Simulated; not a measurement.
Results of a calculation; reference values are marked as such.
All-electron atom: Pr I in [Xe] 4f3 6s2 (the NIST ground configuration).

Code: a radial shooting solver on a logarithmic mesh with Libxc functionals. Model: Dirac Kohn-Sham, B86b exchange with PBE correlation, spin-unpolarised, spherical densities, finite nucleus; open shells fill j = l - 1/2 first; Fermi nuclear charge, rms radius 4.8919 fm.

Energy parts (eV):
total: -251516.28
kinetic: 270507.87
electron-nucleus: -613692.46
Hartree: 97588.68
exchange-correlation: -5920.37

Orbitals (lengths in bohr, moments of r in powers of bohr; r(90%) holds 90 % of the orbital's charge):
[
 {"orbital": "1s1/2", "occ.": "2", "eigenvalue (eV)": "-41778.60", "r(90%)": "0.0435", "small-component weight": "4.78e-02"},
 {"orbital": "2s1/2", "occ.": "2", "eigenvalue (eV)": "-6718.108", "r(90%)": "0.159", "small-component weight": "1.04e-02"},
 {"orbital": "2p1/2", "occ.": "2", "eigenvalue (eV)": "-6349.501", "r(90%)": "0.142", "small-component weight": "1.05e-02"},
 {"orbital": "2p3/2", "occ.": "4", "eigenvalue (eV)": "-5867.172", "r(90%)": "0.150", "small-component weight": "9.80e-03"},
 {"orbital": "3s1/2", "occ.": "2", "eigenvalue (eV)": "-1449.234", "r(90%)": "0.400", "small-component weight": "3.21e-03"},
 {"orbital": "3p1/2", "occ.": "2", "eigenvalue (eV)": "-1292.407", "r(90%)": "0.393", "small-component weight": "3.15e-03"},
 {"orbital": "3p3/2", "occ.": "4", "eigenvalue (eV)": "-1196.847", "r(90%)": "0.410", "small-component weight": "2.97e-03"},
 {"orbital": "3d3/2", "occ.": "4", "eigenvalue (eV)": "-923.1595", "r(90%)": "0.384", "small-component weight": "2.85e-03"},
 {"orbital": "3d5/2", "occ.": "6", "eigenvalue (eV)": "-902.5653", "r(90%)": "0.389", "small-component weight": "2.80e-03"},
 {"orbital": "4s1/2", "occ.": "2", "eigenvalue (eV)": "-287.9696", "r(90%)": "0.895", "small-component weight": "9.92e-04"},
 {"orbital": "4p1/2", "occ.": "2", "eigenvalue (eV)": "-229.2781", "r(90%)": "0.932", "small-component weight": "9.23e-04"},
 {"orbital": "4p3/2", "occ.": "4", "eigenvalue (eV)": "-208.7259", "r(90%)": "0.972", "small-component weight": "8.63e-04"},
 {"orbital": "4d3/2", "occ.": "4", "eigenvalue (eV)": "-112.3698", "r(90%)": "1.09", "small-component weight": "7.13e-04"},
 {"orbital": "4d5/2", "occ.": "6", "eigenvalue (eV)": "-108.7649", "r(90%)": "1.10", "small-component weight": "6.97e-04"},
 {"orbital": "5s1/2", "occ.": "2", "eigenvalue (eV)": "-38.9199", "r(90%)": "2.17", "small-component weight": "2.10e-04"},
 {"orbital": "5p1/2", "occ.": "2", "eigenvalue (eV)": "-23.3678", "r(90%)": "2.50", "small-component weight": "1.64e-04"},
 {"orbital": "5p3/2", "occ.": "4", "eigenvalue (eV)": "-20.5921", "r(90%)": "2.64", "small-component weight": "1.49e-04"},
 {"orbital": "6s1/2", "occ.": "2", "eigenvalue (eV)": "-3.4750", "r(90%)": "6.61", "small-component weight": "2.29e-05"},
 {"orbital": "4f5/2", "occ.": "3", "eigenvalue (eV)": "-1.3463", "r(90%)": "2.16", "small-component weight": "3.33e-04"},
 {"orbital": "4f7/2", "occ.": "0", "eigenvalue (eV)": "-1.0086", "r(90%)": "2.23", "small-component weight": "3.25e-04"}
]

The highest occupied level is 4f5/2 at -1.346 eV. Summed over all electrons, <r^2> = 90.10 bohr^2, which gives a Langevin (diamagnetic) susceptibility term of -71.4 x 10^-6 cm^3/mol. The electron density at the nucleus is 4.17e+05 e/bohr^3.

Time and hardware: the calculation behind this took 0.16 s (wall time) on one thread (processor not recorded).
